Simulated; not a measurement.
Reactions of Ge3H8O (`[OH][GeH]([GeH3])[GeH3]`).

Isolated molecules relaxed with PBE0-D4/def2-TZVP; ΔE leaves out vibrations. CCSD(T)/CBS is the MP2 limit (def2-TZVPP, def2-QZVPP) plus CCSD(T) − MP2 in def2-TZVPP, frozen cores. This one scheme is used for every species. DFT in def2-TZVPP. Elements past krypton have def2 core potentials. For Ge, Te outer-core shells are correlated without core-valence functions, which leaves a few kJ/mol of doubt a bond. Scalar relativity is left out up to krypton. Each species was taken in one conformer, which may not be the lowest.

```
                                                                               reaction  CCSD/CBS(def2) (kJ/mol)  HF/CBS(def2) (kJ/mol)  ωB97M-V (kJ/mol)  B2PLYP (kJ/mol)  CCSD(T)/CBS(def2) (kJ/mol)
`[OH][GeH]([GeH3])[GeH3]` + `N[SiH](F)Cl` → `F[SiH](Cl)[NH][GeH3]` + `[OH][GeH2][GeH3]`                       23                      7                24               23                          24
            `[OH][GeH]([GeH3])[GeH3]` + `OC[TeH]` → `OC[Te][GeH3]` + `[OH][GeH2][GeH3]`                      -30                    -38               -29              -29                         -30
  `[OH][GeH]([GeH3])[GeH3]` + `N[SiH](O)F` → `O[SiH](F)[NH][GeH3]` + `[OH][GeH2][GeH3]`                       26                     10                26               26                          27
                 `[OH][GeH]([GeH3])[GeH3]` + `CCO` → `CC[O][GeH3]` + `[OH][GeH2][GeH3]`                       11                    -10                10                7                          12
                  `[OH][GeH]([GeH3])[GeH3]` + CH₃OH → `C[O][GeH3]` + `[OH][GeH2][GeH3]`                       14                     -9                11                8                          15
    `[OH][GeH]([GeH3])[GeH3]` + `NC[SiH3]` → `N[CH]([SiH3])[GeH3]` + `[OH][GeH2][GeH3]`                       48                     52                48               52                          46
```

Largest T1 diagnostic: 0.012, for `[OH][GeH]([GeH3])[GeH3]`.

Wall times of runs on species here (6 to 13 atoms): PBE0-D4/def2-TZVPP single point (14 runs), 1.2 to 28 s each on 2 to 4 threads; wB97M-V/def2-TZVPP single point (14 runs), 5 to 50 s each on 2 to 4 threads; CCSD(T)/def2-TZVPP single point (14 runs), 3.2 s to 6.2 min each on 2 to 4 threads, plus one NVIDIA H100 GPU for 3 of the runs; PBE0-D4/def2-TZVP vibrational analysis (10 runs), 29 s to 2.9 min each on 2 to 4 threads, plus one NVIDIA H100 GPU for one of the runs. They ran on various AMD EPYC, Arm Neoverse and Intel Xeon processors (where recorded). Some hosts and some GPUs were shared with other jobs. The program was a development build.
